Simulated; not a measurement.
Harmonic frequencies (cm⁻¹) at PBE0-D4/def2-TZVP from the program: 44, 136, 171, 238, 354, 391, 462, 511, 586, 706, 812, 885, 929, 945, 951, 1057, 1127, 1147, 1262, 1334, 1396, 1462, 1525, 2203, 2206, 2211, 2581, 3063, 3124, 3845.

Each molecule was computed in one conformer, which needn't be the lowest.

(1) Which molecule is it?
A. `CC[NH][AlH2]`
B. `OCOB[SiH3]`
C. `BOCO[SiH3]`
D. `C[SiH](O)BO`

Answers

(1) B.

Wall times of runs on species here: PBE0-D4/def2-TZVP vibrational analysis (4 runs), 2.2 to 3.7 min each. They ran on 2 to 4 threads of Arm Neoverse V1 or Arm Neoverse V2 (where recorded). Some shared hosts; development build.
